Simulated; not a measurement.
Ra19+, 69 electrons, occupied as [Xe] 4f14 5d1 (the NIST ground configuration).

All-electron calculation, Dirac Kohn-Sham, exchange-only B88, spin-unpolarised, spherical densities, finite nucleus; open shells are shared between the two j in proportion to 2j + 1; Fermi nuclear charge, rms radius 5.7211 fm. Program: a radial shooting solver on a logarithmic mesh with Libxc functionals.

Energy parts (eV):
part                   energy
total              -677864.03
kinetic             811884.13
electron-nucleus  -1705254.11
Hartree             227027.20
exchange            -11521.25

Orbitals (lengths in bohr, moments of r in powers of bohr; r(90%) holds 90 % of the orbital's charge):
orbital,occ.,eigenvalue (eV),r(90%),<1/r>,<r^2>
1s1/2,2,-104322.5,0.0269,113.4,0.0002965
2s1/2,2,-19490.47,0.0953,28.42,0.004398
2p1/2,2,-18797.19,0.0829,28.39,0.003055
2p3/2,4,-15720.85,0.0957,21.65,0.004225
3s1/2,2,-5135.263,0.232,10.39,0.02841
3p1/2,2,-4817.561,0.224,10.31,0.02562
3p3/2,4,-4116.429,0.248,8.530,0.03180
3d3/2,4,-3600.208,0.222,8.434,0.02399
3d5/2,6,-3454.617,0.229,8.060,0.02565
4s1/2,2,-1555.411,0.491,4.454,0.1328
4p1/2,2,-1413.495,0.496,4.348,0.1330
4p3/2,4,-1233.648,0.544,3.738,0.1612
4d3/2,4,-1003.715,0.556,3.557,0.1621
4d5/2,6,-970.0724,0.571,3.427,0.1712
4f5/2,6,-668.7207,0.588,3.153,0.1675
4f7/2,8,-660.2108,0.595,3.105,0.1720
5s1/2,2,-610.9043,0.981,2.035,0.5452
5p1/2,2,-554.9509,1.02,1.944,0.5841
5p3/2,4,-508.2926,1.10,1.742,0.6846
5d3/2,0.4,-421.4193,1.20,1.587,0.7965
5d5/2,0.6,-413.2671,1.22,1.547,0.8289
5f5/2,0,-311.1177,1.42,1.320,1.084
5f7/2,0,-309.3198,1.42,1.309,1.100
6s1/2,0,-324.4793,1.71,1.127,1.708
6p1/2,0,-300.1913,1.79,1.078,1.859
6p3/2,0,-282.1901,1.90,0.9957,2.099
6d3/2,0,-243.6687,2.07,0.9156,2.488
6d5/2,0,-240.3173,2.10,0.8994,2.561

The highest occupied level is 5d5/2 at -413.27 eV. For comparison, the ionisation energy in NIST's Atomic Spectra Database is 435 eV (theoretical). In exact Kohn-Sham theory the highest level is minus the ionisation energy, but local and semilocal functionals leave it too shallow, through self-interaction and a potential that decays too fast; potentials with the right tail come closer. The electron density at the nucleus is 4.436e+06 e/bohr^3. Summed over all electrons, <r^2> = 11.56 bohr^2, which gives a Langevin (diamagnetic) susceptibility term of -9.16 x 10^-6 cm^3/mol.

Beside tabulated values, note that spin-unpolarised runs miss the spin-polarisation part of the exchange energy of open shells.

The run behind this took 0.22 s on one thread (processor not recorded).
